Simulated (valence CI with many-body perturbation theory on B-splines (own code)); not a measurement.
Results of a calculation; reference values are marked as such.
**Sensitivity of CI+MBPT for Fl LXXXIII**

Level of theory: relativistic CI+MBPT: four valence electrons over a frozen Dirac-Fock core [Ar] 3d10, radial functions for each j: 6 s, 6 p, 5 d, 3 f, 1 g, with the one-electron correlation potential Σ1, the two-electron term Σ2, the three-electron term Σ3, Breit, model QED; selected CI, second order for the rest, scaled by the run's own slope (own B-spline code, finite nucleus).

No measured spectrum was set against this ion. As an estimate, large intervals hold to a few tenths of a per cent, small ones and those within an open d or f shell to about a per cent. The start configuration was taken from a lighter ion of the sequence.

The reference run has the lowest level (4s^2 4p1/2^2) J=0 and an ionisation energy of 8081.72 eV. Its largest variational space holds 9997 state functions.

Levels are named by their leading jj configuration (3d3/2^4 stands for four electrons in 3d with j = 3/2), which in mixed levels can hold well under half, so a name can repeat and another be missing.

Changed runs:
A. scale of Σ1 1 → 0; Breit term on → off
B. hole-hole ladder in Σ2 on → off
C. core polarisation of operators on → off; natural orbitals for correlation on → off
D. highest l in the core sums 6 → 1 (bad on purpose)

Excitation energies of the reference run in cm⁻¹, and shifts in cm⁻¹:

```csv
Level,Reference,A,B,C,D
(4s^2 4p1/2 4p3/2) J=1,8515800,+86067,-209,-1213,-8154
(4s^2 4p1/2 4p3/2) J=2,8571350,+87999,-184,-1084,-7802
(4s 4p1/2^2 4p3/2) J=2,10252700,+33793,-169,-1479,-5790
(4s 4p1/2^2 4p3/2) J=1,10452000,+34940,-104,-1236,-521
(4s^2 4p1/2 4d3/2) J=2,10957300,+93305,-248,-1370,-2623
(4s^2 4p1/2 4d3/2) J=1,11248900,+89658,-116,-844,+8312
(4s^2 4p1/2 4d5/2) J=2,12608900,+110182,-237,-1459,+1011
(4s^2 4p1/2 4d5/2) J=3,12630600,+113431,-212,-1238,+49
(4s 4p1/2^2 4d3/2) J=1,12713400,+35693,-192,-1532,+350
(4s 4p1/2^2 4d3/2) J=2,12777500,+37934,-154,-1384,+697
(4s 4p1/2^2 4d5/2) J=3,14327600,+59171,-201,-1697,+2171
(4s 4p1/2^2 4d5/2) J=2,14446800,+56352,-134,-1338,+3928
Ionisation energy (eV),8081.72,+16.53,-0.06,-0.42,-2.82
```

Timing: 5 timed runs behind this took 22 to 41 s of wall time each (median 40 s), on one thread of Arm Neoverse N1. The hosts were shared with other jobs.
